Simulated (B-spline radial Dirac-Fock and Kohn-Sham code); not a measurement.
X-ray scattering factor of Lr¹⁰⁰⁺

System: lawrencium as Lr¹⁰⁰⁺ in the configuration 1s2 2s1.

Calculated with an atomic code on a B-spline grid, using Dirac-Fock densities. f₀ is the Fourier transform of the spherical electron density, S the Waller-Hartree incoherent function, and s = sin θ/λ. The electron scattering factor follows from the Mott-Bethe formula f_e = 0.023934 Å⁻¹·(Z − f₀)/s².

```
s (Å⁻¹)     f₀      S  f_e (Å)
      0  3.000  0.000        –
   0.06  3.000  0.000  664.834
   0.07  3.000  0.000  488.449
   0.08  3.000  0.000  373.969
    0.1  3.000  0.000  239.341
   0.12  3.000  0.001  166.209
   0.14  3.000  0.001  122.113
   0.17  2.999  0.001   82.817
    0.2  2.999  0.002   59.836
   0.24  2.999  0.002   41.553
   0.28  2.998  0.003   30.529
   0.34  2.998  0.005   20.705
    0.4  2.997  0.007   14.959
   0.48  2.995  0.010   10.389
   0.58  2.993  0.014    7.115
   0.69  2.990  0.020    5.028
   0.82  2.986  0.028    3.560
   0.98  2.980  0.040    2.493
   1.18  2.971  0.058    1.719
   1.41  2.959  0.081    1.204
   1.68  2.942  0.114    0.848
   2.01  2.917  0.160    0.593
    2.4  2.884  0.222    0.416
```

f₀ starts at the number of electrons, 3. The sum of ⟨r²⟩ over the electrons is 0.002873 bohr². For an ion f_e diverges as s goes to zero, because of the net charge.
